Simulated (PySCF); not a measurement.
Job file and geometry (Å, from GFN2-xTB) of an NMR shielding run on SMILES CC(C)(C)[Si@H]([SiH3])[GeH3], C$_{4}$H$_{16}$GeSi$_{2}$, GIAO PBE0/pcSseg-1 NMR shielding, non-relativistic, gas phase in PySCF 2.14.0, density-fitted response routines; density fitting, a coarse starting grid and PySCF grid level 2 are the driver's defaults:

```
$ OMP_NUM_THREADS=1 python probes_run.py task.json out

{"job": {"kind": "nmr", "xc": "PBE0", "basis": "pcSseg-1"}, "charge": 0, "multiplicity": 1}
C     -0.987358    -0.064961    -1.450067
C     -0.802721    -0.506034     0.000168
C     -0.640117    -2.023177     0.044801
C     -2.036736    -0.108401     0.806076
Si     0.762466     0.347840     0.735232
Si     0.633044     2.665637     0.580851
Ge     2.674613    -0.518284    -0.334033
H     -1.851723    -0.558101    -1.895696
H     -1.144367     1.011482    -1.511539
H     -0.111183    -0.320942    -2.047124
H     -0.491491    -2.367315     1.067006
H      0.218437    -2.335803    -0.551037
H     -1.525651    -2.518909    -0.353724
H     -2.930316    -0.582497     0.399634
H     -1.934840    -0.413952     1.845263
H     -2.186600     0.969256     0.781131
H      0.842626    -0.109967     2.140220
H      0.897451     3.148579    -0.778470
H      1.613568     3.311424     1.455460
H     -0.681566     3.194403     0.958218
H      2.992470    -1.977874    -0.157491
H      3.950713     0.143213     0.103960
H      2.734528    -0.358634    -1.828764
```

Task: Write the output of this run.

Result: 
```
coarse grid: 80512 points
cycle   1  E = -2816.9921235933  dE = -4.280e-01  |g| = 9.058e-01  |ddm| = 4.165e+00
cycle   2  E = -2816.9618914994  dE =  3.023e-02  |g| = 9.164e-01  |ddm| = 1.047e+00
cycle   3  E = -2817.0659193497  dE = -1.040e-01  |g| = 1.124e-01  |ddm| = 7.143e-01
cycle   4  E = -2817.0684256892  dE = -2.506e-03  |g| = 4.784e-02  |ddm| = 1.607e-01
cycle   5  E = -2817.0689610907  dE = -5.354e-04  |g| = 6.059e-03  |ddm| = 4.920e-02
cycle   6  E = -2817.0689693162  dE = -8.226e-06  |g| = 1.275e-03  |ddm| = 9.297e-03
final grid: 167680 points
cycle   7  E = -2817.0689949675  dE = -1.187e-07  |g| = 1.373e-03  |ddm| = 5.086e-03
cycle   8  E = -2817.0689948504  dE =  1.170e-07  |g| = 1.696e-03  |ddm| = 4.187e-03
cycle   9  E = -2817.0689954789  dE = -6.285e-07  |g| = 1.420e-04  |ddm| = 2.001e-03
cycle  10  E = -2817.0689954830  dE = -4.095e-09  |g| = 1.433e-05  |ddm| = 1.887e-04
cycle  11  E = -2817.0689954831  dE = -5.230e-11  |g| = 4.931e-06  |ddm| = 1.913e-05
converged SCF energy = -2817.0689954831

GIAO shielding tensors (ppm)
atom      isotropic    diamagn.    paramagn.     s11        s22        s33       span
  0 C      156.295     250.153     -93.858    141.772    143.547    183.565     41.794
  1 C      165.370     247.932     -82.562    164.103    165.164    166.844      2.741
  2 C      153.672     249.180     -95.508    135.916    142.180    182.922     47.006
  3 C      155.683     248.372     -92.689    138.716    142.686    185.648     46.932
  4 Si     399.944     882.210    -482.266    348.176    371.412    480.244    132.069
  5 Si     468.183     880.821    -412.638    459.085    464.351    481.111     22.026
  6 Ge    1714.195    2757.636   -1043.441   1677.093   1710.108   1755.384     78.291
  7 H       30.795      32.259      -1.464     27.054     27.802     37.530     10.476
  8 H       30.697      32.863      -2.166     25.985     29.841     36.265     10.280
  9 H       30.378      32.962      -2.584     25.055     30.670     35.409     10.355
 10 H       30.424      31.741      -1.317     26.578     28.063     36.631     10.054
 11 H       30.426      32.421      -1.995     24.582     31.314     35.383     10.800
 12 H       30.709      31.711      -1.002     26.683     27.909     37.535     10.852
 13 H       30.706      31.409      -0.704     26.738     27.834     37.544     10.806
 14 H       30.512      31.456      -0.944     26.387     28.122     37.026     10.638
 15 H       30.336      31.976      -1.640     24.975     29.807     36.225     11.250
 16 H       27.658      30.999      -3.340     24.435     25.940     32.600      8.165
 17 H       28.236      29.669      -1.433     24.783     26.543     33.382      8.599
 18 H       28.296      29.039      -0.743     24.470     25.715     34.704     10.234
 19 H       28.075      29.569      -1.494     23.766     26.854     33.606      9.840
 20 H       28.414      30.062      -1.648     21.282     23.415     40.544     19.262
 21 H       28.727      29.675      -0.948     21.609     23.075     41.497     19.888
 22 H       28.578      30.431      -1.853     21.810     23.791     40.133     18.323
```

Relativistic effects, spin–orbit coupling among them, are left out; they matter for Ge and for the light atoms bonded to it.

Size and cost of the density-fitted run: 237 basis functions, 66 s wall time on 1 thread of an Arm Neoverse V1, shared host; peak memory 1 GiB.
